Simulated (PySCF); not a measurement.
Predicted microwave data (wB97X-D/def2-SVPD in PySCF (dipole) on a GFN2-xTB geometry, gas phase) for one isomer of C7H8O:

| Item | Value |
| --- | --- |
| Rotational constants | A = 4430, B = 1801, C = 1713 MHz |
| Dipole components | \|μa\| = 2.74 D, \|μb\| = 0.00 D, \|μc\| = 1.43 D |
| Inertial defect | -99.55 u·Å² |
| κ | -0.93 |

Problem. Which candidate fits, each taken in the one conformer that was computed?
A. `[CH2:1]=[CH:2][C:3]#[C:4][C:5](=[CH2:6])[O:7][CH3:8]` with C4–C5–O7–C8 180°
B. `[O:1]=[CH:2][C@:3]12[CH2:4][C@@H:5]3[C@H:6]([CH2:7]1)[C@H:8]23` with O1–C2–C3–C4 -116°
C. `[CH:1]#[C:2][C:3](=[O:4])[C@H:5]([CH3:6])[CH:7]=[CH2:8]` with C2–C3–C5–C6 -163°, C3–C5–C7–C8 -102°
D. `[CH:1]#[C:2][C:3](=[O:4])[CH2:5][CH2:6][CH:7]=[CH2:8]` with C2–C3–C5–C6 177°, C3–C5–C6–C7 179°, C5–C6–C7–C8 118°
E. `[CH3:1][C:2]#[C:3]/[CH:4]=[C:5](/[CH3:6])[CH:7]=[O:8]` with C4–C5–C7–O8 180°

Solution. B. It is O=C[C@]12C[C@@H]3[C@H](C1)[C@@H]32, a near-prolate asymmetric top, point group Cs. The candidates at the same level (rigid rotor, commonest isotopes):

```
                            SMILES  A (MHz)  B (MHz)  C (MHz)  μa (D)  μb (D)  μc (D)  Δ (u·Å²)  point group                        rotor
O=C[C@]12C[C@@H]3[C@H](C1)[C@@H]32     4430     1801     1713    2.74    0.00    1.43    -99.55           Cs  near-prolate asymmetric top
                     C=CC#CC(=C)OC     7138    819.3    738.4    0.63    0.52    0.00     -3.21           Cs  near-prolate asymmetric top
               C#CC(=O)[C@H](C)C=C     2439     1939     1231    0.09    2.62    1.48    -57.48           C1               asymmetric top
                   CC#C/C=C(/C)C=O     4338    979.0    806.7    3.18    2.06    0.00     -6.26           Cs  near-prolate asymmetric top
                     C#CC(=O)CCC=C     5573    889.9    798.7    0.11    2.91    0.31    -25.82           C1  near-prolate asymmetric top
```

`C=CC#CC(=C)OC` has A 61 % too high; `C#CC(=O)CCC=C` has C 53 % too low; `C#CC(=O)[C@H](C)C=C` has A 45 % too low; `CC#C/C=C(/C)C=O` has C 53 % too low. In the right answer the mirror of this Cs structure is the ac plane, so μb vanishes by symmetry (the 0.01 D computed is a residue). No structure here is proved a minimum.

Timing: 5 timed runs behind this (TDDFT wB97X-D/def2-SVPD; inputs of 16 atoms) took 46 s to 3.4 min of wall time each (median 79 s), on one thread of various Arm Neoverse and Intel Xeon processors (where recorded). Some hosts were shared with other jobs.
